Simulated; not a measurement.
An input meant for InH2(nPr) (C3H9In) (charge 0, singlet).

```yaml
crystal:
  periodic: [false, false, false]
  atoms:
    - {symbol: In, position_ang: [1.233909, 2.080225, 0.775751]}
    - {symbol: H, position_ang: [2.973688, 2.107148, 0.814549]}
    - {symbol: H, position_ang: [0.373132, 3.592296, 0.705727]}
    - {symbol: C, position_ang: [0.145013, 0.191402, 0.761268]}
    - {symbol: C, position_ang: [-0.194011, -0.295740, -0.648503]}
    - {symbol: C, position_ang: [-0.960236, -1.612389, -0.657109]}
    - {symbol: H, position_ang: [-0.780201, 0.325130, 1.347311]}
    - {symbol: H, position_ang: [0.752285, -0.563044, 1.289102]}
    - {symbol: H, position_ang: [0.729764, -0.417955, -1.242667]}
    - {symbol: H, position_ang: [-0.789683, 0.466876, -1.182107]}
    - {symbol: H, position_ang: [-1.913182, -1.519195, -0.111661]}
    - {symbol: H, position_ang: [-1.191267, -1.943041, -1.682259]}
    - {symbol: H, position_ang: [-0.379215, -2.411723, -0.169411]}
basis:
  gaussian: {orbitals: def2-mTZVPP}
magnetization: {spin_polarized: true, initial_magnetization: 1}
hamiltonian: {xc: {name: B97M-V}}
scf: {omitted_lower_state_checks: [starts]}
output: {forces: true}
```

```sh
$ dft run in.yaml --threads 4 --pin off --events-out ev --progress --plain --max-ram 3916MiB
```

Shortened log:

```
Error: a molecule whose nuclei and cores have a total charge of 48 cannot have a net charge of 0 together with 1 unpaired electrons
```

Q: Something in this input is off. What?

A: The number of unpaired electrons doesn't fit the electron count. The input was rejected before any iteration.

The run behind this (13 atoms in its input) lasted 0.05 s of wall time on 4 threads of Arm Neoverse V2. The host was shared, so the time is rough. The program was a development build.
